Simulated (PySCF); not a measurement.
Someone meant to run CASSCF(3,5)/6-31G (PySCF) on F₄Se, charge -1, doublet, at a GFN2-xTB geometry (a state made from the parent by changing its charge; the spin is typed, not shown lowest) (a gas-phase anion, which may not be bound at this level).

Input for PySCF:
```python
from pyscf import gto, scf, mcscf
import numpy

mol = gto.Mole()
mol.atom = '''
    Se   -0.01995434    0.01286888    0.42694831
    F     0.94226163    1.68110717    0.27171856
    F     1.24380484   -0.90078642   -1.05033016
    F    -1.31035841   -1.41537610    0.25977030
    F    -0.80032498    0.58643959   -1.09407454
'''
mol.basis = '6-31g'
mol.charge = -1
mol.spin = 1
mol.verbose = 4
mol.build()

mf = scf.ROHF(mol)
mf.kernel()
mc = mcscf.CASSCF(mf, 64, 3)
mc.fix_spin_(ss=0.75)
mc.kernel()
occ = numpy.linalg.eigvalsh(mc.fcisolver.make_rdm1(mc.ci, mc.ncas, mc.nelecas))[::-1]
ss = mc.fcisolver.spin_square(mc.ci, mc.ncas, mc.nelecas)[0]
print('natural occupations', occ.round(4), ' <S^2>', round(ss, 4))
```

What the program printed (banner, timings and long lists left out):

```
Set gradient conv threshold to 3.16228e-05
init E= -2795.63051106043
  HOMO = -0.169404249995686  LUMO = -0.0487563512111775  gap/eV = 3.28300
cycle= 1 E= -2796.83849132132  delta_E= -1.21  |g|= 1.02  |ddm|= 1.68
  HOMO = -0.0203004336879369  LUMO = 0.210042510093104  gap/eV = 6.26795
cycle= 2 E= -2796.91525629479  delta_E= -0.0768  |g|= 0.901  |ddm|= 1.22
  HOMO = -0.0263653475197403  LUMO = 0.24940629595964  gap/eV = 7.50413
cycle= 3 E= -2797.06293170492  delta_E= -0.148  |g|= 0.103  |ddm|= 0.545
  HOMO = 0.00389266782473463  LUMO = 0.253265058860001  gap/eV = 6.78577
cycle= 4 E= -2797.06576399317  delta_E= -0.00283  |g|= 0.0435  |ddm|= 0.0842
  HOMO = 0.0127442319290196  LUMO = 0.259253843768192  gap/eV = 6.70787
cycle= 5 E= -2797.06665077189  delta_E= -0.000887  |g|= 0.0139  |ddm|= 0.0543
  HOMO = 0.0122785898289814  LUMO = 0.260283651959745  gap/eV = 6.74856
cycle= 6 E= -2797.06689394826  delta_E= -0.000243  |g|= 0.00945  |ddm|= 0.0364
  HOMO = 0.0111549010969192  LUMO = 0.260801431503144  gap/eV = 6.79323
cycle= 7 E= -2797.06703378392  delta_E= -0.00014  |g|= 0.00709  |ddm|= 0.0284
  HOMO = 0.0115323696625218  LUMO = 0.261561080260607  gap/eV = 6.80363
cycle= 8 E= -2797.06713770457  delta_E= -0.000104  |g|= 0.0065  |ddm|= 0.024
  HOMO = 0.0104600082975477  LUMO = 0.263279064045833  gap/eV = 6.87956
cycle= 9 E= -2797.06736480309  delta_E= -0.000227  |g|= 0.00491  |ddm|= 0.0687
  HOMO = 0.00957842776897966  LUMO = 0.265060228765297  gap/eV = 6.95201
cycle= 10 E= -2797.06747468706  delta_E= -0.00011  |g|= 0.00365  |ddm|= 0.0613
  HOMO = 0.00742741382192236  LUMO = 0.266195141215  gap/eV = 7.04143
cycle= 11 E= -2797.0675007806  delta_E= -2.61e-05  |g|= 0.00189  |ddm|= 0.0389
  HOMO = 0.00554350012169724  LUMO = 0.266001503311625  gap/eV = 7.08742
cycle= 12 E= -2797.06750141914  delta_E= -6.39e-07  |g|= 0.000959  |ddm|= 0.00918
  HOMO = 0.00623934671873894  LUMO = 0.266344586638968  gap/eV = 7.07782
cycle= 13 E= -2797.06750312853  delta_E= -1.71e-06  |g|= 0.000256  |ddm|= 0.0091
  HOMO = 0.00599274740792932  LUMO = 0.266394449596223  gap/eV = 7.08589
cycle= 14 E= -2797.06750322502  delta_E= -9.65e-08  |g|= 0.000232  |ddm|= 0.00125
  HOMO = 0.00615593542664961  LUMO = 0.266358900628529  gap/eV = 7.08048
cycle= 15 E= -2797.06750323503  delta_E= -1e-08  |g|= 5.97e-05  |ddm|= 0.00128
  HOMO = 0.00614684899900375  LUMO = 0.266405894908942  gap/eV = 7.08201
cycle= 16 E= -2797.0675032608  delta_E= -2.58e-08  |g|= 2.98e-05  |ddm|= 0.00133
  HOMO = 0.00611823922749632  LUMO = 0.266405746368223  gap/eV = 7.08278
cycle= 17 E= -2797.06750326166  delta_E= -8.67e-10  |g|= 1.12e-05  |ddm|= 7e-05
  HOMO = 0.00611964777029783  LUMO = 0.266404255290248  gap/eV = 7.08270
Extra cycle  E= -2797.06750326184  delta_E= -1.74e-10  |g|= 5.99e-06  |ddm|= 2.04e-05
converged SCF energy = -2797.06750326184
Traceback (most recent call last):
  File "input.py", line 22, in <module>
  File "site-packages/pyscf/mcscf/mc1step.py", line 870, in kernel
  File "site-packages/pyscf/mcscf/casci.py", line 878, in check_sanity
AssertionError
```

### Question
Diagnose this run.

### Answer
The active space reaches past the basis. The run stops with an error: `AssertionError`. Mend: 5 orbitals.
```diff
 mf.kernel()
-mc = mcscf.CASSCF(mf, 64, 3)
+mc = mcscf.CASSCF(mf, 5, 3)
 mc.fix_spin_(ss=0.75)
```
The mended run converges to -2797.09220 Eh.
